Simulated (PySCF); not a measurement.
[Sm(CN)2]+: one run

[Sm(CN)2]+ (singlet in the valence; each metal's 4f electrons, 5 of them, lie in its core potential, out of spins and levels). PySCF 2.14.0, RKS revPBE, Sm lcecp-1-SVP with ECP51, C def2-SVP, N def2-SVP; non-relativistic Hamiltonian with scalar-relativistic core potentials where named; density fitting; no spin-orbit coupling. Purpose: level revPBE.

```python
mol = gto.M(atom='''
Sm    -0.00000    -0.00000    -0.60357
C      1.89315    -0.00000     0.69873
N      2.89436    -0.00000     1.30084
C     -1.89315     0.00000     0.69873
N     -2.89436     0.00000     1.30084''',
    basis={'Sm': 'lcecp-1-SVP', 'C': 'def2-SVP', 'N': 'def2-SVP'},
    ecp={'Sm': 'lcecp-1-SVP'},
    charge=1, spin=0)
mf = dft.RKS(mol, xc='PBE_R,PBE')
mf.grids.atom_grid = (75, 302)  # f atoms: unpruned, at least (60, 302)
mf = mf.density_fit()  # fitting sets: Sm AutoAux, C def2-universal-JKFIT, N def2-universal-JKFIT
mf.conv_tol = 1e-08; mf.max_cycle = 55
mf.kernel(dm0)  # dm0: converged density of the relaxed state
mf.nuc_grad_method().kernel()
```

Run from Python with OMP_NUM_THREADS=2; the lines above give its settings. Where DIIS fails, smearing, a level shift and second-order steps follow.
It took 3.4 s on 2 threads of Arm Neoverse V2, on a shared host, from an already converged density.

Q: Where do the frontier levels lie, over both spins?

A: HOMO -12.37 eV, LUMO -9.12 eV. The 4f levels lie in the core potential and are missing.

Q: What are the Mulliken charges and spins?

A: 
| atom | charge (e) | spin (e) |
| --- | --- | --- |
| Sm1 | 1.484 | 0.000 |
| C2 | -0.288 | 0.000 |
| N3 | 0.046 | 0.000 |
| C4 | -0.288 | 0.000 |
| N5 | 0.046 | 0.000 |
The spin of the 4f electrons in the core isn't counted.

Q: What forces act on the atoms (eV/Å)?

A: 
```
Sm   0.00  0.00 -0.20
C   -1.63  0.00 -0.94
N    1.72  0.00  1.04
C    1.63  0.00 -0.94
N   -1.72  0.00  1.04
```
Forces carry noise of the integration grid, about 0.01 to 0.03 eV/Å.

The geometry was relaxed with PBE0 (Sm lcecp-1-SVP with ECP51, C def2-SVP, N def2-SVP).

An lcecp potential fixes the number of 4f electrons, so in runs with it no electron can move into or out of that shell.
